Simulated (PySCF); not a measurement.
Molecule: `[H]/N=C\[SiH2]/C=N/C`, C3H8N2Si.

Geometry:
```json
{"atom": "C1", "x (Å)": "-2.742", "y (Å)": "0.221", "z (Å)": "0.134"}
{"atom": "N2", "x (Å)": "-1.430", "y (Å)": "-0.100", "z (Å)": "-0.352"}
{"atom": "C3", "x (Å)": "-0.547", "y (Å)": "0.811", "z (Å)": "-0.405"}
{"atom": "Si4", "x (Å)": "1.199", "y (Å)": "0.373", "z (Å)": "-0.978"}
{"atom": "C5", "x (Å)": "2.291", "y (Å)": "0.103", "z (Å)": "0.557"}
{"atom": "N6", "x (Å)": "3.338", "y (Å)": "0.753", "z (Å)": "0.876"}
{"atom": "H7", "x (Å)": "-3.485", "y (Å)": "-0.029", "z (Å)": "-0.640"}
{"atom": "H8", "x (Å)": "-2.973", "y (Å)": "-0.422", "z (Å)": "0.999"}
{"atom": "H9", "x (Å)": "-2.866", "y (Å)": "1.282", "z (Å)": "0.428"}
{"atom": "H10", "x (Å)": "-0.780", "y (Å)": "1.850", "z (Å)": "-0.072"}
{"atom": "H11", "x (Å)": "1.807", "y (Å)": "1.509", "z (Å)": "-1.741"}
{"atom": "H12", "x (Å)": "1.149", "y (Å)": "-0.862", "z (Å)": "-1.811"}
{"atom": "H13", "x (Å)": "1.977", "y (Å)": "-0.695", "z (Å)": "1.259"}
{"atom": "H14", "x (Å)": "3.550", "y (Å)": "1.470", "z (Å)": "0.170"}
```

Geometry PBE0-D3(BJ)/def2-SVP throughout; GIAO in PySCF, gas phase, one conformer, non-relativistic; equivalent atoms averaged; functional PBE0.

For orientation, 6-311+G(2d,p) gives these shifts δ (against TMS, NH3 at the same level): C5 192.0, C3 174.2, C1 57.0, N2 445.6, H14 12.05, H13 9.29, H10 8.79, H11/H12 4.67, H7/H8/H9 3.69 ppm.

A run gave: C5 195.4, C3 180.5, C1 62.4, N2 493.6, H14 13.81, H13 9.72, H10 8.78, H11/H12 5.03, H7/H8/H9 4.31 ppm (shifts δ (against TMS, NH3 at the same level)).

Question: Which basis set was used in that run?
A. cc-pVDZ
B. cc-pVTZ
C. def2-SVP
D. pcSseg-0

Answer: D. N2 tells them apart best: pcSseg-0 gives 493.6, cc-pVDZ gives 429.2, def2-SVP gives 433.2, cc-pVTZ gives 453.1 ppm.

Wall times with 14 atoms in the input: PBE0/pcSseg-0 NMR shielding, 5.5 s; PBE0/def2-SVP NMR shielding, 8.9 s; PBE0/cc-pVDZ NMR shielding, 11 s; PBE0/6-311+G(2d,p) NMR shielding, 21 s; PBE0/cc-pVTZ NMR shielding, 41 s. They ran on one thread of Arm Neoverse V2. Each time covers all that its run computed. The hosts were shared with other jobs, which can slow a run.
